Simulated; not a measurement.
Reactions of CH5ClGeO2, SMILES `[CH3][Ge]([OH])([OH])[Cl]`.

Isolated molecules relaxed with PBE0-D4/def2-TZVP; ΔE leaves out vibrations. CBS: MP2 limit from def2 TZ/QZ plus the TZ coupled-cluster correction, frozen cores. This one scheme is used for every species. DFT in def2-TZVPP. Open shells (•) are unrestricted, without spin–orbit coupling. def2 core potentials past Kr. For Ge, In, Nb outer-core shells are correlated without core-valence functions, which leaves a few kJ/mol of doubt a bond. Scalar relativity is left out up to krypton. One conformer a species, not always the lowest.

```csv
reaction,CCSD/CBS(def2) (kJ/mol),HF/CBS(def2) (kJ/mol),PBE-D4 (kJ/mol),CCSD(T)/CBS(def2) (kJ/mol)
`[CH3][Ge]([OH])([OH])[Cl]` + `[OH][Nb]([F])(=[S])[Cl]` → `[OH][Ge]([OH])([Cl])[Cl]` + `[CH3][Nb]([OH])([F])=[S]`,102,96,105,106
`[CH3][Ge]([OH])([OH])[Cl]` + HCl → `[OH][Ge]([OH])([Cl])[Cl]` + CH₄,-62,-79,-68,-63
`[CH3][Ge]([OH])([OH])[Cl]` + GeH₄ → `[CH3][Ge]([OH])([OH])[GeH3]` + HCl,69,96,61,67
`[CH3][Ge]([OH])([OH])[Cl]` + H₂O → `[OH][Ge]([OH])([OH])[Cl]` + CH₄,-34,-56,-35,-33
`[CH3][Ge]([OH])([OH])[Cl]` + `O[SiH]([SiH3])O[SiH3]` → `[OH][Ge]([OH])([SiH3])[Cl]` + `CO[SiH](O)[SiH3]`,190,199,157,188
`[CH3][Ge]([OH])([OH])[Cl]` → `[CH3][Ge]([OH])[Cl]`• + `[OH]`•,462,327,444,472
`[CH3][Ge]([OH])([OH])[Cl]` + CH₃OH → `C[O][Ge]([CH3])([OH])[Cl]` + H₂O,-5,4,-2,-7
`[CH3][Ge]([OH])([OH])[Cl]` → `[CH3][Ge][Cl]` + `OO`,544,555,496,542
`[CH3][Ge]([OH])([OH])[Cl]` + `C[NH][InH2]` → `C[N](C)[InH2]` + `[OH][GeH]([OH])[Cl]`,79,77,72,78
`[CH3][Ge]([OH])([OH])[Cl]` + H–F → `[OH][Ge]([OH])([F])[Cl]` + CH₄,-56,-87,-58,-55
```

Largest T1 diagnostic: 0.023, for `[CH3][Nb]([OH])([F])=[S]`.

Wall-clock times of runs on species here (2 to 13 atoms): PBE-D4/def2-TZVPP single point (24 runs), 0.2 to 16 s each on 2 to 4 threads, plus one NVIDIA H100 GPU for 2 of the runs; PBE0-D4/def2-TZVP vibrational analysis (20 runs), 0.8 s to 4.1 min each on 2 to 4 threads, plus one NVIDIA H100 GPU for one of the runs. They ran on AMD EPYC 7R13 or Arm Neoverse V1 (where recorded). Some hosts and some GPUs were shared, so the times are rough. The program was a development build.
